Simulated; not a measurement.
Two structures of C3H9F3NSi, doublet, reached by relaxing down either side of one saddle point (PBE0-D4/def2-TZVP). Energies are electronic, without zero-point energy. Computed with an electronic-structure code (basis: def2-TZVPP and def2-QZVPP); correlated methods freeze the cores; orbitals are unrestricted. Extrapolation: Hartree–Fock as exp(−7.88 √X), correlation as X^−2.97. First:

```
17
angstrom
H 1.7387 0.8178 -0.2680
C 1.4263 0.0684 -1.0090
N 0.0264 -0.2588 -0.9055
C -0.8582 0.8469 -1.1731
Si -0.5151 -1.7554 -0.2694
C 0.0432 0.7543 2.4333
F 0.6784 1.8704 2.1485
F 0.3701 0.3103 3.6238
F -1.2558 0.9060 2.3184
H 1.6583 0.4726 -2.0033
H 2.0409 -0.8226 -0.8628
H -0.6793 1.2525 -2.1778
H -0.7287 1.6720 -0.4586
H -1.9004 0.5253 -1.1247
H -1.8970 -1.9907 -0.7649
H -0.5616 -1.8470 1.2239
H 0.4139 -2.8222 -0.7305
```

Second:

```
17
angstrom
H 1.0720 0.8448 1.3225
C 1.2818 0.0233 -0.9961
N -0.0416 -0.3498 -1.0594
C -0.9949 0.6778 -1.4260
Si -0.5698 -1.8791 -0.4175
C 0.5599 1.0754 2.2629
F 1.0987 2.1433 2.8515
F 0.6350 0.0480 3.1087
F -0.7321 1.3337 2.0355
H 1.5743 0.9373 -1.4986
H 2.0196 -0.7536 -0.8413
H -0.6912 1.1524 -2.3648
H -1.0753 1.4534 -0.6566
H -1.9830 0.2392 -1.5718
H -1.8560 -2.2129 -1.0781
H -0.7783 -1.8526 1.0566
H 0.4810 -2.8806 -0.7274
```

Question: Which bonds change from the first to the second?

Answer: C₂H₉NSi (CN(C)[SiH3]) + CF₃ ([F][C]([F])[F]) → C₂H₈NSi ([CH2][N]([CH3])[SiH3]) + CHF₃ ([F][CH]([F])[F]); bonds formed: H1–C6; bonds broken: H1–C2.

Question: Give the saddle point's structure and its height above each. (An estimate is asked for; the value comes from the calculation.)

Answer: The calculation gives: 38.3 kJ/mol above the first and 108.8 kJ/mol above the second (CCSD(T) at an estimated basis limit (MP2 extrapolated from triple and quadruple zeta, plus CCSD(T) − MP2 in triple zeta)).
| atom | x (Å) | y (Å) | z (Å) |
| --- | --- | --- | --- |
| H1 | 1.0027 | 0.5885 | 0.7049 |
| C2 | 1.1343 | 0.1041 | -0.4257 |
| N3 | -0.0970 | -0.3502 | -0.9386 |
| C4 | -1.0227 | 0.6931 | -1.3234 |
| Si5 | -0.6736 | -1.9480 | -0.5935 |
| C6 | 0.7143 | 1.1343 | 2.1216 |
| F7 | 1.0571 | 2.4144 | 2.2220 |
| F8 | 1.3724 | 0.4342 | 3.0396 |
| F9 | -0.5938 | 1.0182 | 2.3442 |
| H10 | 1.5580 | 0.9253 | -1.0129 |
| H11 | 1.8601 | -0.7009 | -0.2988 |
| H12 | -0.5453 | 1.3774 | -2.0332 |
| H13 | -1.3675 | 1.2829 | -0.4640 |
| H14 | -1.8986 | 0.2604 | -1.8106 |
| H15 | -1.6694 | -2.2970 | -1.6385 |
| H16 | -1.3310 | -2.0807 | 0.7386 |
| H17 | 0.5000 | -2.8562 | -0.6315 |

No T1 diagnostic of these runs exceeds 0.016. ⟨S²⟩ of the unrestricted Hartree–Fock references: 0.75 to 0.78 (a pure state has 0.75).

Radical steps of this kind take place in plasma deposition and etching.

Labels in which every atom is bracketed show which atoms are joined, not bond orders.

For scale, one of the runs: CCSD(T)/def2-TZVPP, 385 basis functions, launched by `dft run in.yaml --threads 4 --pin off --events-out ev --progress --plain --max-ram 66560MiB --backend cuda --devices 0, --max-vram 37GiB`. Hardware: 4 CPU threads of an AMD EPYC 7R13 and a share of one NVIDIA H100, shared host. Wall time 3.1 min; peak host memory 1.7 GiB.
